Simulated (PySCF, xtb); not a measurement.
CF3O2S, SMILES O=[S](C(F)(F)F)=O (connectivity only; charge and spin as stated), charge -1, multiplicity 1.

Harmonic wavenumbers (cm⁻¹) from xtb with GFN2-xTB at its own minimum, in rising order: 25, 104, 110, 197, 276, 412, 454, 465, 514, 607, 985, 1016, 1064, 1104, 1143.

### Question
What does PBE-D3(BJ)/def2-SVPD in PySCF give at its own minimum? (Estimate from the structure and the level; the computed values follow.)

### Answer
40, 151, 164, 211, 303, 409, 465, 502, 544, 682, 965, 1010, 1036, 1068, 1092. Paired by order, the mean absolute difference is 30 cm⁻¹ and the zero-point energies are 12.1 and 12.4 kcal/mol.
